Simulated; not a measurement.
Match the barriers

Saddle point of C2H6F2Si, closed shell (C₂H₆F₂Si (CC[SiH](F)F) → C₂H₆ (CC) + SiF₂; bonds formed: C2–H4; bonds broken: Si1–C2, Si1–H4), PBE0-D4/def2-TZVP structure:

```xyz
11
angstrom
Si -0.9498 1.5461 0.1166
C 0.5602 0.0589 -0.2733
C 0.1243 -1.3726 -0.0817
H -0.7273 0.7161 -1.0839
F 0.0766 2.7202 0.4622
F -1.3917 0.8883 1.5039
H 1.0891 0.4765 0.5967
H 1.1872 0.2262 -1.1512
H -0.4074 -1.7533 -0.9581
H -0.5396 -1.4722 0.7803
H 0.9784 -2.0343 0.0887
```

Program: an electronic-structure code. Basis: def2-TZVPP, with def2-QZVPP for the basis limit. Cores are frozen in the correlated methods. Extrapolation: Hartree–Fock as exp(−7.88 √X), correlation as X^−2.97. Four methods, as single points on the PBE0-D4 structures, gave these electronic barriers from the start structure: 3.394, 3.649, 4.173, 4.789 eV.

The methods were, in alphabetical order, BHLYP-D4, HF, PBE-D4, r2SCAN-D4. Which gave which? (A judgement: the text doesn't fix the answer.)

The calculation gives: PBE-D4 3.394; r2SCAN-D4 3.649; BHLYP-D4 4.173; HF 4.789 eV. For comparison, CCSD(T) at an estimated basis limit (MP2 extrapolated from triple and quadruple zeta, plus CCSD(T) − MP2 in triple zeta) gives 3.871 eV.

T1 diagnostic: at most 0.014. The restricted Hartree–Fock reference is unstable towards an unrestricted one at one or more of these structures. A large double-excitation amplitude points to some diradical character; no triplet was computed.

Losses and insertions of silylenes and their heavier kin drive the gas-phase chemistry of silicon and germanium vapour deposition.

For scale, one of the runs: CCSD(T)/def2-TZVPP, 250 basis functions, launched by `dft run in.yaml --threads 8 --pin off --events-out ev --progress --plain --max-ram 19148MiB`. The run took 56 s on 8 CPU threads of an Intel Xeon Platinum 8259CL (shared host), with 5.6 GiB of host memory at its peak.
